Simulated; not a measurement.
`[CH3][Zn][PH2]` + `[SiH3]S` → `[CH3][Zn][S][SiH3]` + PH₃  (cleavage of the Zn–P bond)

Computed with an electronic-structure code on PBE0-D4/def2-TZVP structures; ΔE is electronic, products minus reactants. CCSD(T)/CBS adds triple-zeta CCSD(T) − MP2 to the extrapolated MP2 energy (def2 sets, frozen cores). This one scheme is used for every species. DFT in def2-TZVPP. Scalar relativity is left out up to krypton. One conformer a species, not always the lowest.

| species | ωB97M-V energy (Eh) |
| --- | --- |
| `[CH3][Zn][PH2]` | -2161.73769 |
| `[SiH3]S` | -690.07088 |
| `[CH3][Zn][S][SiH3]` | -2508.71438 |
| PH₃ | -343.11573 |

(1) Work out ΔE.

Largest T1 diagnostic among the species: 0.014.

Answers

(1) ΔE = (-2508.71438) + (-343.11573) − (-2161.73769) − (-690.07088) = -0.02154 Eh = -56.6 kJ/mol. CCSD(T)/CBS gives -59.6 kJ/mol.

Leaving LDA and LC-ωPBE aside and taking each functional with its dispersion term where it has one, the values, not all of them listed here, spread over 12.0 kJ/mol, from BHLYP-D4 to PBE-D4. From PBE to PBE0 (25 % exact exchange), in def2-TZVPP and without D4, ΔE moves by −4.2 kJ/mol. The D4 term adds −3.3 kJ/mol with B3LYP and −1.9 kJ/mol with PBE0; it sums over pairs of atoms, weighted by their polarisabilities, and B3LYP, whose exchange is more repulsive, gets the larger term.

B3LYP here is the variant with VWN-RPA as its local correlation; programs differ in this.

Wall times of runs on species here (4 to 10 atoms): PBE-D4/def2-TZVPP single point (4 runs), 0.7 to 3.3 s each; LC-wPBE/def2-TZVPP single point (2 runs), 2.1 to 3.5 s each; B97M-V/def2-TZVPP single point (4 runs), 2.4 to 15 s each; PBE0-D4/def2-TZVP vibrational analysis (4 runs), 8.5 s to 2.2 min each. They ran on 2 to 4 threads of Arm Neoverse V1 or Intel Xeon Platinum 8488C (where recorded). Some hosts were shared, and the program was a development build.
